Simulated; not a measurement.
Redistribution: C2HF3 + C4H6F2 → C2H2F2 + C4H5F3

Gas-phase species: C2HF3 (trifluoroethylene) `FC=C(F)F`, singlet; C4H6F2 `FC1CCC1F`, singlet; C2H2F2 (vinylidene fluoride) `C=C(F)F`, singlet; C4H5F3 `FC1CCC1(F)F`, singlet. The partners trade F for H; both sit on C, so the bond types are kept.

Shapes, held fixed at every level: PBE0-D4/def2-TZVP. Programs: an electronic-structure code. The zero-point and thermal change to 298 K, harmonic and unscaled (PBE0-D4/def2-TZVP), is -2.8 kJ/mol.

```
               level                    kind  ΔH(298 K) (kJ/mol)  less CCSD(T)/CBS estimate
         HF/def2-SVP            Hartree–Fock               -74.5                       -8.5
  wB97M-V/def2-TZVPP  range-separated hybrid               -68.0                       -2.0
        MP2/def2-SVP     perturbation theory               -70.3                       -4.3
      MP2/def2-TZVPP     perturbation theory               -67.3                       -1.3
    CCSD(T)/def2-SVP   coupled cluster or CI               -68.9                       -2.9
       CCSD/def2-SVP   coupled cluster or CI               -68.9                       -2.9
  CCSD(T)/def2-TZVPP   coupled cluster or CI               -66.5                       -0.5
CCSD(T)/CBS estimate   coupled cluster or CI               -66.0                        0.0
```

The highest level, CCSD(T)/CBS estimate, gives ΔH(298 K) = -66.0 kJ/mol; the levels span -74.5 to -66.0. The column of differences is taken from that level and isn't an error. No measured value is set beside it here. The CBS estimate extrapolates MP2 from def2-TZVPP and def2-QZVPP and adds CCSD(T) − MP2 in the triple-zeta set, cores frozen.

Run times: 20 timed runs behind this (inputs of 6 to 12 atoms) took 2.2 s to 6.3 min of wall time each (median 14 s), on 2 to 4 threads of AMD EPYC 9R45 or Intel Xeon Platinum 8259CL (where recorded). Of these: CCSD(T)/def2-SVP single point (4 runs), 2.2 to 14 s each; PBE0-D4/def2-TZVP vibrational analysis (4 runs), 42 s to 4.9 min each. Each time covers all that its run computed. Some hosts were shared, and the program was a development build.
